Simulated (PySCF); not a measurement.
Species: C12H11N.
Bonds: C1–C2 (aromatic), C2–C3 (aromatic), C3–C4 (aromatic), C4–C5, C5–C6, C6–C7 (aromatic), C7–C8 (aromatic), C8–C9 (aromatic), C9–N10 (aromatic), N10–C11 (aromatic), C4–C12 (aromatic), C12–C13 (aromatic), C1–C13 (aromatic), C6–C11 (aromatic). Hydrogens: H14 on C1; H15 on C2; H16 on C3; H17, H18 on C5; H19 on C7; H20 on C8; H21 on C9; H22 on C11; H23 on C12; H24 on C13.

Torsions of this conformer, `[cH:1]1[cH:2][cH:3][c:4]([CH2:5][c:6]2[cH:7][cH:8][cH:9][n:10][cH:11]2)[cH:12][cH:13]1`: C3–C4–C5–C6 116°, C4–C5–C6–C7 -59°.

The closed-shell ground state was solved at several levels (PySCF, density fitting, gas phase, non-relativistic). Geometry: PBE0-D3(BJ)/def2-SVP, one conformer, isolated molecule.

```tsv
level	basis functions	HOMO (eV)	LUMO (eV)	gap (eV)	dipole (D)
B3LYP/pcJ-1	461	-6.85	-0.99	5.86	2.35
PBE0/pcSseg-1	276	-7.11	-0.83	6.28	2.36
wB97X-D/def2-SVPD	348	-8.85	0.85	9.70	2.40
```

(1) What might B97-2/pcSseg-1 (276 basis functions) give for the same quantities?

(2) Over all these levels, which gives the widest orbital gap and which the narrowest?

(3) How far do the dipole and the HOMO energy spread over the levels?

## Answers

(1) HOMO -6.86 eV, LUMO -0.87 eV, gap 5.99 eV, dipole 2.34 D.

(2) wB97X-D/def2-SVPD (range-separated hybrid) has the widest, 9.70 eV, and B3LYP/pcJ-1 (global hybrid, 20 % exact exchange) the narrowest, 5.86 eV. Functional and basis both differ between the two, so the spread mixes both effects.

(3) The dipole runs from 2.34 to 2.40 D (mean 2.36 D) and the HOMO from -8.85 to -6.85 eV.

Wall times with 24 atoms in the input: B97-2/pcSseg-1 NMR shielding, 61 s; PBE0/pcSseg-1 NMR shielding, 69 s; TDDFT wB97X-D/def2-SVPD, 2.5 min; B3LYP/pcJ-1 indirect spin-spin coupling, 3.3 min. They ran on 2 threads of Intel Xeon Platinum 8259CL. Each time covers all that its run computed. The hosts were shared with other jobs.
